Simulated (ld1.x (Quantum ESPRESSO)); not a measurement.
PBE PAW dataset for Lr (Z = 103), fully relativistic all-electron reference.

Lr, PAW, made with ld1.x (Quantum ESPRESSO) 7.5 (PBE, fully relativistic). Core [Xe] 4f14 5d10, reference 5f14 6s2 6p6 6d0 7s1.75 7p1.25. Waves: 6s (bound): rcut 1.50, rcutus 2.00 bohr; 7s (bound): rcut 1.50, rcutus 2.00 bohr; 6p (bound): rcut 2.40, rcutus 2.70 bohr; 7p (bound): rcut 2.40, rcutus 2.70 bohr; 6d (bound, empty): rcut 2.20, rcutus 2.96 bohr; 6d channel at 0.15 Ry: rcut 2.20, rcutus 2.96 bohr; 5f (bound): rcut 1.56, rcutus 1.70 bohr; 5f channel at -0.75 Ry: rcut 1.56, rcutus 1.70 bohr. Local part: all-electron potential smoothed inside 1.96 bohr (lloc = -2). Core correction: a·sin(br)/r model core, default radius (ld1.x builds one for every PAW set, though the input has nlcc=.false.). Augmentation charge: BG, radius 1.30 bohr.

Open shells are filled in proportion to 2j + 1 (rel_dist='average').

All-electron outer shells of the reference configuration (PBE, scalar-relativistic, ld1.x):

| shell | level (eV) | outermost node (bohr) | outermost maximum (bohr) |
| --- | --- | --- | --- |
| 5p | -322.37 | 0.34 | 0.58 |
| 5d | -161.09 | 0.36 | 0.64 |
| 6s | -74.18 | 0.62 | 1.07 |
| 6p | -32.83 | 0.72 | 1.32 |
| 5f | -14.81 | 0.35 | 0.76 |
| 7s | -6.85 | 1.40 | 2.79 |
| 6d | -3.29 | 0.86 | 2.02 |
| 7p | -2.08 | 1.84 | 4.22 |

Calculated quality:

- Configuration tests: test run stopped at test 4 of 7 (negative rho)

The ghost test of this file was not conclusive.

Generation and tests took about 6.3 s on one core of a shared server CPU.
